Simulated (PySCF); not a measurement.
Question: Write Cartesian coordinates for InChI=1S/C14H16Si/c1-15(2,13-9-5-3-6-10-13)14-11-7-4-8-12-14/h3-12H,1-2H3 as optimised with PBE0-D3(BJ)/def2-SVP.

Answer: 
```
atom  x, y, z in Å
Si1   -0.9463   -0.0060   -0.6571
C2    -0.9492   -0.0053    1.2281
C3    -0.5328    1.1362    1.9333
C4    -0.5022    1.1554    3.3261
C5    -0.8901    0.0257    4.0468
C6    -1.3065   -1.1177    3.3678
C7    -1.3344   -1.1296    1.9730
H8    -0.2184    2.0298    1.3848
H9    -0.1738    2.0549    3.8531
H10   -0.8672    0.0375    5.1394
H11   -1.6116   -2.0057    3.9272
H12   -1.6645   -2.0365    1.4585
C13    0.8461    0.0064   -1.2495
C14    1.9132   -0.2562   -0.3774
C15    3.2311   -0.2714   -0.8340
C16    3.5069   -0.0221   -2.1771
C17    2.4608    0.2422   -3.0615
C18    1.1467    0.2556   -2.5986
H19    1.7101   -0.4491    0.6801
H20    4.0472   -0.4776   -0.1367
H21    4.5389   -0.0324   -2.5367
H22    2.6717    0.4397   -4.1157
H23    0.3402    0.4670   -3.3083
C24   -1.8200    1.5328   -1.2974
H25   -1.8839    1.5231   -2.3971
H26   -1.2838    2.4476   -1.0017
H27   -2.8448    1.5920   -0.8987
C28   -1.8049   -1.5463   -1.3099
H29   -2.8520   -1.6002   -0.9722
H30   -1.2854   -2.4606   -0.9840
H31   -1.8025   -1.5397   -2.4111
```

Any rigid rotation of these coordinates is as good. Atoms count from 1 in this order. Si1 (silicon bonded to 4 C) is tetrahedral (angles from 108.4° to 110.3°). Of the pairs four or more bonds apart, C2···H19 is among the closest relative to their van der Waals radii: 2.75 Å, 95 % of the sum of Bondi's values.

Bonds between heavy atoms (Å): Si1–C2 1.885, Si1–C13 1.888, Si1–C24 1.882, Si1–C28 1.880, C2–C3 1.405, C2–C7 1.403, C3–C4 1.393, C4–C5 1.395, C5–C6 1.393, C6–C7 1.395, C13–C14 1.403, C13–C18 1.404, C14–C15 1.395, C15–C16 1.394, C16–C17 1.395, C17–C18 1.393.

Computed with PySCF 2.14.0, PBE0-D3(BJ)/def2-SVP geometry optimisation, gas phase.

Point group: C1 (no symmetry element, even within 0.4 Å). Whether it is a minimum is left open (no frequencies). One conformer, not necessarily the lowest (C13–Si1–C2–C3 70°, C2–Si1–C13–C14 13°, Si1–C2–C3–C4 -179°, Si1–C2–C7–C6 179°, C2–C3–C4–C5 0°).

Time: 6.1 min wall, 14 min CPU; peak memory 2.6 GiB. Hardware: 2 threads of an Intel Xeon 6975P-C, shared host. This is the geometry optimisation.
